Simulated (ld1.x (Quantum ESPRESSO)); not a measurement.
**Pseudopotential generation for europium: ultrasoft, PBEsol, scalar-relativistic.**

Input for ld1.x (Quantum ESPRESSO) 7.5:

```
&input
   title='Eu', zed=63., rel=1, dft='PBESOL', iswitch=3,
   config='[Xe] 4f7 5d0 6s1.5 6p0.5',
   nld=3, rlderiv=3.15, eminld=-5.0, emaxld=5.0, deld=0.02
 /
 &inputp
   pseudotype=3, tm=.true., lloc=-1, rcloc=2.00,
   nlcc=.true.,
   file_pseudopw='Eu.UPF', file_wfcaegen='ae.wfc', file_wfcncgen='nc.wfc', file_beta='beta', file_chi='chi', file_wfcusgen='us.wfc'
 /
6
5S  1  0   2.00   0.00  2.30  2.90  0.0
6S  2  0   1.50   0.00  2.30  2.90  0.0
5P  2  1   6.00   0.00  2.15  2.50  0.0
6P  3  1   0.50   0.00  2.15  2.50  0.0
5D  3  2   0.00   0.00  1.75  2.40  0.0
5D  3  2   0.00   4.75  1.75  2.40  0.0
 &test
   configts(1)='5s2 5p6 5d0 6s1.5 6p0.5'
 /
```

Command:

```bash
ld1.x < Eu.in > Eu.out
```

The program printed (shortened: banner, matrices, multipoles, cross overlaps and the repeated all-electron block are left out):

```
Program LD1 v.7.5
     --------------------------- All-electron run ----------------------------

     Eu
     scalar relativistic calculation

     atomic number is 63.00
     dft =PBESOL   lsd =0 sic =0 latt =0  beta=0.20 tr2=1.0E-14
     Exchange-correlation= PBESOL
                           (   1   4  10   8   0   0   0)
     mesh =1261 r(mesh) = 100.16965 a.u. xmin = -7.00 dx = 0.01250
     1 Ry =  13.60569312 eV, c = 137.03599908

     n l     nl                  e(Ry)          e(Ha)          e(eV)
     1 0     1S 1( 2.00)     -3553.7807     -1776.8903    -48351.6490
     2 0     2S 1( 2.00)      -583.6387      -291.8194     -7940.8097
     2 1     2P 1( 6.00)      -520.0531      -260.0266     -7075.6835
     3 0     3S 1( 2.00)      -128.4532       -64.2266     -1747.6945
     3 1     3P 1( 6.00)      -108.6685       -54.3342     -1478.5098
     4 0     4S 1( 2.00)       -25.5219       -12.7609      -347.2428
     4 1     4P 1( 6.00)       -19.0136        -9.5068      -258.6931
     3 2     3D 1(10.00)       -82.2114       -41.1057     -1118.5433
     5 0     5S 1( 2.00)        -3.3367        -1.6684       -45.3983
     5 1     5P 1( 6.00)        -1.7996        -0.8998       -24.4853
     4 2     4D 1(10.00)        -9.9505        -4.9752      -135.3830
     4 3     4F 1( 7.00)        -0.2522        -0.1261        -3.4311
     5 2     5D 1( 0.00)        -0.1529        -0.0764        -2.0802
     6 0     6S 1( 1.50)        -0.2956        -0.1478        -4.0224
     6 1     6P 1( 0.50)        -0.1104        -0.0552        -1.5019

     final scf error:  4.3E-15 reached in  36 iterations

     Etot =  -21680.518874 Ry,  -10840.259437 Ha, -294978.486548 eV

     Ekin =   23227.198090 Ry,   11613.599045 Ha,  316022.129326 eV
     Encl =  -52851.863700 Ry,  -26425.931850 Ha, -719086.238480 eV
     Eh   =    8420.549922 Ry,    4210.274961 Ha,  114567.418159 eV
     Exc  =    -476.403186 Ry,    -238.201593 Ha,   -6481.795554 eV

     normalization and overlap integrals

     s(1S/1S) =  1.000000  <r> =   0.0223  <r2> =    0.0007  r(max) =   0.0142
     s(2S/2S) =  1.000000  <r> =   0.0951  <r2> =    0.0107  r(max) =   0.0806
     s(2P/2P) =  1.000000  <r> =   0.0839  <r2> =    0.0086  r(max) =   0.0652
     s(3S/3S) =  1.000000  <r> =   0.2497  <r2> =    0.0712  r(max) =   0.2304
     s(3P/3P) =  1.000000  <r> =   0.2481  <r2> =    0.0713  r(max) =   0.2247
     s(4S/4S) =  1.000000  <r> =   0.5662  <r2> =    0.3618  r(max) =   0.5256
     s(4P/4P) =  1.000000  <r> =   0.5996  <r2> =    0.4089  r(max) =   0.5526
     s(3D/3D) =  1.000000  <r> =   0.2260  <r2> =    0.0600  r(max) =   0.1839
     s(5S/5S) =  1.000000  <r> =   1.3802  <r2> =    2.1451  r(max) =   1.2298
     s(5P/5P) =  1.000000  <r> =   1.6283  <r2> =    3.0195  r(max) =   1.4111
     s(4D/4D) =  1.000000  <r> =   0.6544  <r2> =    0.4971  r(max) =   0.5737
     s(4F/4F) =  1.000000  <r> =   0.9743  <r2> =    1.3308  r(max) =   0.5956
     s(5D/5D) =  1.000000  <r> =   3.2290  <r2> =   13.1041  r(max) =   2.1316
     s(6S/6S) =  1.000000  <r> =   4.2087  <r2> =   20.1214  r(max) =   3.6034
     s(6P/6P) =  1.000000  <r> =   5.8434  <r2> =   39.2051  r(max) =   4.8640

     ------------------------ End of All-electron run ------------------------

     --------------------- Generating US pseudopotential ---------------------

      Generating local potential from pseudized AE potential:
      Matching radius rcloc =   2.0000

      Local pseudo, rcloc= 1.978 Estimated cut-off energy=     6.38 Ry

      Computing core charge for nlcc:

       r > 1.06 : true rho core
       r < 1.06 : rho core = a sin(br)/r    a=  18.32  b=   2.50

      Integrated core pseudo-charge :  11.34

      Wfc   5S  rcut= 2.298  Using Troullier-Martins method
      Wfc-us  5S rcutus= 2.877  Estimated cut-off energy=     7.09 Ry

      Wfc   6S  rcut= 2.298  Using Troullier-Martins method
      Wfc-us  6S rcutus= 2.877  Estimated cut-off energy=    14.42 Ry

      Wfc   5P  rcut= 2.132  Using Troullier-Martins method
      Wfc-us  5P rcutus= 2.477  Estimated cut-off energy=    13.82 Ry

      Wfc   6P  rcut= 2.132  Using Troullier-Martins method
      Wfc-us  6P rcutus= 2.477  Estimated cut-off energy=    25.21 Ry

      Wfc   5D  rcut= 1.745  Using Troullier-Martins method
      Wfc-us  5D rcutus= 2.415  Estimated cut-off energy=    19.20 Ry

      Wfc   5D  rcut= 1.745  Using Troullier-Martins method
      Wfc-us  5D rcutus= 2.415  Estimated cut-off energy=    17.85 Ry

     ------------------- End of pseudopotential generation -------------------

     Computing logarithmic derivative in   3.16020

       Warning: n=1, l=0 expected 0 nodes, found 1
       Setting wfc to zero for this iteration
       (This warning will only be printed once per wavefunction)

     Computing logarithmic derivative in   3.16020
     Computing the partial wave expansion
     R is outside the sphere for l=    0 j= 0.00
     R is outside the sphere for l=    0 j= 0.00
     R is outside the sphere for l=    1 j= 0.00
     R is outside the sphere for l=    1 j= 0.00
     R is outside the sphere for l=    2 j= 0.00
     R is outside the sphere for l=    2 j= 0.00

     ---------------------- Testing the pseudopotential ----------------------

     Eu
     scalar relativistic calculation

     atomic number is 63.00   valence charge is 10.00
     dft =PBESOL   lsd =0 sic =0 latt =0  beta=0.20 tr2=1.0E-14
     mesh =1261 r(mesh) = 100.16965 xmin = -7.00 dx = 0.01250

     n l     nl             e AE (Ry)        e PS (Ry)    De AE-PS (Ry)
     1 0     5S   1( 2.00)       -3.33671       -3.47591        0.13919  !
     2 1     5P   1( 6.00)       -1.79964       -1.92310        0.12346  !
     3 2     5D   1( 0.00)       -0.15289       -0.19876        0.04587  !
     2 0     6S   1( 1.50)       -0.29564       -0.24962       -0.04602  !
     3 1     6P   1( 0.50)       -0.11039       -0.12465        0.01426  !

     eps = 6.3E-15  iter = 16

     Etot =  -21680.518874 Ry,  -10840.259437 Ha, -294978.486548 eV
     Etotps =   -81.576909 Ry,     -40.788455 Ha,   -1109.910392 eV

     Ekin =      14.503108 Ry,       7.251554 Ha,     197.324842 eV
     Encl =    -118.912405 Ry,     -59.456203 Ha,   -1617.885697 eV
     Ehrt =      44.894030 Ry,      22.447015 Ha,     610.814401 eV
     Ecxc =     -30.621116 Ry,     -15.310558 Ha,    -416.621511 eV
     (Ecc =     -19.188071 Ry,      -9.594035 Ha,    -261.067005 eV)
     Epseu=       8.559474 Ry,       4.279737 Ha,     116.457573 eV

     ---------------------- End of pseudopotential test ----------------------
```

A Bessel basis up to 400 Ry misses an occupied level by 0.37 Ry, so cutoffs and ghosts were not judged. Its overlap operator is not positive definite in a basis up to 400 Ry (lowest eigenvalue s -0.12), so the file is unfit for use: the generalised eigenproblem breaks down once the basis is large enough, and its test numbers describe a broken file. The potential misses its own reference levels by up to 1.9 eV, so it is not fit for use.

Generation and configuration tests took about 5.1 s on one core of a shared server CPU.

Transferability test of the new file with ld1.x, input:

```
&input
   title='Eu', zed=63., rel=1, dft='PBESOL', iswitch=2,
   config='[Xe] 4f7 5d0 6s1.5 6p0.5'
 /
 &test
   file_pseudo='Eu.UPF', nconf=8,
   configts(1)='5s2 5p6 5d0 6s1.5 6p0.5',
   configts(2)='5s2 5p6 5d0 6s2 6p0',
   configts(3)='5s2 5p6 5d0 6s1 6p0',
   configts(4)='5s2 5p6 5d0 6s0 6p0',
   configts(5)='5s2 5p6 5d0 6s0 6p1',
   configts(6)='5s1 5p6 5d0 6s2 6p0',
   configts(7)='5s2 5p6 5d1 6s0 6p0',
   configts(8)='5s2 5p6 5d0 6s0 6p2'
 /
```

```bash
ld1.x < Eu.test.in > Eu.test.out
```

Pseudopotential blocks of its output, shortened (energy terms left out; the distinct warnings before each block abridged to one line each):

```
     Warning: n=1, l=0 expected 0 nodes, found 1
     ---------------------- Testing the pseudopotential ----------------------

     n l     nl             e AE (Ry)        e PS (Ry)    De AE-PS (Ry)
     1 0     5S   1( 2.00)       -3.33671       -3.47591        0.13919  !
     2 1     5P   1( 6.00)       -1.79964       -1.92310        0.12346  !
     3 2     5D   1( 0.00)       -0.15289       -0.19876        0.04587  !
     2 0     6S   1( 1.50)       -0.29564       -0.24962       -0.04602  !
     3 1     6P   1( 0.50)       -0.11039       -0.12465        0.01426  !

     eps = 7.5E-15  iter = 15

     Etot =  -21680.518874 Ry,  -10840.259437 Ha, -294978.486548 eV
     Etotps =   -81.576909 Ry,     -40.788455 Ha,   -1109.910394 eV

     ---------------------- End of pseudopotential test ----------------------

          ---------------------- Testing the pseudopotential ----------------------

     n l     nl             e AE (Ry)        e PS (Ry)    De AE-PS (Ry)
     1 0     5S   1( 2.00)       -3.28520       -3.44700        0.16179  !
     2 1     5P   1( 6.00)       -1.74866       -1.89255        0.14389  !
     3 2     5D   1( 0.00)       -0.11575       -0.15047        0.03472  !
     2 0     6S   1( 2.00)       -0.26760       -0.23440       -0.03320  !
     3 1     6P   1( 0.00)       -0.08668       -0.11070        0.02403  !

     eps = 2.5E-15  iter = 15

     Etot =  -21680.610364 Ry,  -10840.305182 Ha, -294979.731335 eV
     Etotps =   -81.639071 Ry,     -40.819535 Ha,   -1110.756145 eV
     dEtot_ae =      -0.091490 Ry
     dEtot_ps =      -0.062162 Ry,   Delta E=      -0.029329 Ry

     ---------------------- End of pseudopotential test ----------------------

          ---------------------- Testing the pseudopotential ----------------------

     n l     nl             e AE (Ry)        e PS (Ry)    De AE-PS (Ry)
     1 0     5S   1( 2.00)       -3.74567       -3.85466        0.10898  !
     2 1     5P   1( 6.00)       -2.20792       -2.29953        0.09161  !
     3 2     5D   1( 0.00)       -0.52492       -0.58303        0.05811  !
     2 0     6S   1( 1.00)       -0.62627       -0.54247       -0.08380  !
     3 1     6P   1( 0.00)       -0.38991       -0.38922       -0.00068

     eps = 5.7E-15  iter = 21

     Etot =  -21680.166761 Ry,  -10840.083381 Ha, -294973.695806 eV
     Etotps =   -81.252672 Ry,     -40.626336 Ha,   -1105.498915 eV
     dEtot_ae =       0.352113 Ry
     dEtot_ps =       0.324238 Ry,   Delta E=       0.027875 Ry

     ---------------------- End of pseudopotential test ----------------------

          ---------------------- Testing the pseudopotential ----------------------

     n l     nl             e AE (Ry)        e PS (Ry)    De AE-PS (Ry)
     1 0     5S   1( 2.00)       -4.28282       -4.32908        0.04627  !
     2 1     5P   1( 6.00)       -2.74066       -2.77209        0.03144  !
     3 2     5D   1( 0.00)       -0.99657       -1.01197        0.01539  !
     2 0     6S   1( 0.00)       -1.01370       -0.85473       -0.15897  !
     3 1     6P   1( 0.00)       -0.71589       -0.66582       -0.05007  !

     eps = 3.3E-15  iter =  9

     Etot =  -21679.348672 Ry,  -10839.674336 Ha, -294962.565144 eV
     Etotps =   -80.553690 Ry,     -40.276845 Ha,   -1095.988788 eV
     dEtot_ae =       1.170202 Ry
     dEtot_ps =       1.023219 Ry,   Delta E=       0.146983 Ry

     ---------------------- End of pseudopotential test ----------------------

          ---------------------- Testing the pseudopotential ----------------------

     n l     nl             e AE (Ry)        e PS (Ry)    De AE-PS (Ry)
     1 0     5S   1( 2.00)       -3.84108       -3.90685        0.06578  !
     2 1     5P   1( 6.00)       -2.30110       -2.35573        0.05463  !
     3 2     5D   1( 0.00)       -0.59354       -0.62694        0.03340  !
     2 0     6S   1( 0.00)       -0.67546       -0.56866       -0.10681  !
     3 1     6P   1( 1.00)       -0.44048       -0.41716       -0.02332  !

     eps = 6.1E-15  iter = 15

     Etot =  -21679.931251 Ry,  -10839.965626 Ha, -294970.491534 eV
     Etotps =   -81.100411 Ry,     -40.550205 Ha,   -1103.427301 eV
     dEtot_ae =       0.587623 Ry
     dEtot_ps =       0.476499 Ry,   Delta E=       0.111124 Ry

     ---------------------- End of pseudopotential test ----------------------

          Warning: n=2, l=1 expected 0 nodes, found 1
     ---------------------- Testing the pseudopotential ----------------------

     n l     nl             e AE (Ry)        e PS (Ry)    De AE-PS (Ry)
     1 0     5S   1( 1.00)       -4.13126       -4.41737        0.28611  !
     2 1     5P   1( 6.00)       -2.55083       -2.78159        0.23076  !
     3 2     5D   1( 0.00)       -0.73370       -0.86593        0.13223  !
     2 0     6S   1( 2.00)       -0.74326       -0.65485       -0.08841  !
     3 1     6P   1( 0.00)       -0.46497       -0.47108        0.00611  !

     eps = 3.4E-15  iter = 26

     Etot =  -21676.916253 Ry,  -10838.458127 Ha, -294929.470393 eV
     Etotps =   -77.703813 Ry,     -38.851906 Ha,   -1057.214234 eV
     dEtot_ae =       3.602621 Ry
     dEtot_ps =       3.873096 Ry,   Delta E=      -0.270475 Ry

     ---------------------- End of pseudopotential test ----------------------

          ---------------------- Testing the pseudopotential ----------------------

     n l     nl             e AE (Ry)        e PS (Ry)    De AE-PS (Ry)
     1 0     5S   1( 2.00)       -3.60844       -3.61328        0.00484
     2 1     5P   1( 6.00)       -2.07902       -2.07728       -0.00175
     3 2     5D   1( 1.00)       -0.43589       -0.43464       -0.00126
     2 0     6S   1( 0.00)       -0.56071       -0.44827       -0.11244  !
     3 1     6P   1( 0.00)       -0.34090       -0.30800       -0.03290  !

     eps = 5.3E-15  iter = 11

     Etot =  -21680.053301 Ry,  -10840.026651 Ha, -294972.152106 eV
     Etotps =   -81.264427 Ry,     -40.632213 Ha,   -1105.658855 eV
     dEtot_ae =       0.465573 Ry
     dEtot_ps =       0.312482 Ry,   Delta E=       0.153091 Ry

     ---------------------- End of pseudopotential test ----------------------

          ---------------------- Testing the pseudopotential ----------------------

     n l     nl             e AE (Ry)        e PS (Ry)    De AE-PS (Ry)
     1 0     5S   1( 2.00)       -3.47892       -3.55616        0.07724  !
     2 1     5P   1( 6.00)       -1.93956       -2.00965        0.07009  !
     3 2     5D   1( 0.00)       -0.25236       -0.29987        0.04751  !
     2 0     6S   1( 0.00)       -0.36426       -0.28910       -0.07515  !
     3 1     6P   1( 2.00)       -0.16593       -0.15968       -0.00625  !

     eps = 3.2E-15  iter = 24

     Etot =  -21680.231466 Ry,  -10840.115733 Ha, -294974.576159 eV
     Etotps =   -81.386297 Ry,     -40.693149 Ha,   -1107.316984 eV
     dEtot_ae =       0.287408 Ry
     dEtot_ps =       0.190612 Ry,   Delta E=       0.096796 Ry

     ---------------------- End of pseudopotential test ----------------------
```
